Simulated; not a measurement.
Polarisabilities and homonuclear dispersion coefficients (atomic units). Calculated with a radial shooting solver on a logarithmic mesh with Libxc functionals: non-relativistic Kohn-Sham, LDA (Slater exchange, VWN5 correlation), spin-unpolarised, spherical densities, point nucleus. Response by self-consistent Sternheimer equations with the Hartree and adiabatic LDA kernel. For heavy and open-shell atoms this level of theory can miss by tens of per cent. "Uncoupled" leaves out the induced potential. Quadrupole and octupole values are given only where no p, d or f shell is open. The Sternheimer factor gamma scales a distant field gradient at the nucleus by 1 - gamma.

\begin{tabular}{lrrrrrrrrr}
species & configuration & alpha1 (bohr^3) & alpha1, uncoupled & alpha2 (bohr^5) & alpha3 (bohr^7) & C6 & C8 & Sternheimer gamma & recommended alpha1 \\ \hline
Rb+ & [Kr] & 9.511 & 14.98 & 39.41 & 343.1 & 57.99 & 1314 & -53.8 & - \\
Ne+ & [He] 2s2 2p5 & 1.408 & 1.664 & - & - & 2.480 & - & - & - \\
C+ & [He] 2s2 2p1 & 6.035 & 10.03 & - & - & 14.61 & - & - & - \\
Be+ & [He] 2s1 & 20.08 & 26.37 & 65.71 & 600.2 & 52.27 & 1232 & 0.485 & - \\
Cu2+ & [Ar] 3d9 & 3.144 & 3.969 & - & - & 8.646 & - & - & - \\
Ag+ & [Kr] 4d10 & 10.12 & 15.60 & 62.38 & 416.7 & 59.99 & 1339 & -26.6 & - \\
Zn & [Ar] 3d10 4s2 & 38.51 & 68.35 & 325.2 & 5076 & 278.6 & 13200 & -9.89 & 38.67 +/- 0.3 \\
Pd3+ & [Kr] 4d7 & 4.329 & 6.382 & - & - & 19.69 & - & - & - \\
Kr+ & [Ar] 3d10 4s2 4p5 & 11.01 & 17.29 & - & - & 68.24 & - & - & - \\
\end{tabular}

Recommended values: Schwerdtfeger and Nagle, table of static dipole polarisabilities (2023 update), measured or computed.

Beside tabulated values, note that relativity, absent from the non-relativistic runs, is large for the heavy elements, and spin-unpolarised runs miss the spin-polarisation part of the exchange energy of open shells.

Cost: 9 timed runs behind this took 0.07 to 0.43 s of wall time each (median 0.33 s), on one thread (processor not recorded).
